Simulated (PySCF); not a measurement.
## Electron correlation in P⁻ (phosphorus, charge -1)

[Ne] 3s2 3p4, high-spin 3P determinant. Computed with PySCF 2.14 in aug-cc-pCVTZ-DK with one added diffuse shell each of s, p, d, f type (9s8p6d4f, 91 functions), with scalar relativity by spin-free X2C-1e. Frozen: 1s2; 14 electrons correlated.

| level | correlation energy (mhartree) |
| --- | --- |
| CCSD | -425.01 |
| (T) | -9.24 |
| CCSD(T) | -434.25 |

Diagnostics: T1 = 0.011, D1 = 0.0371, largest double amplitude 0.044.

**Question.** Is a single reference adequate?

**Answer.** Yes: T1 lies below 0.03 and no double amplitude reaches 0.07.
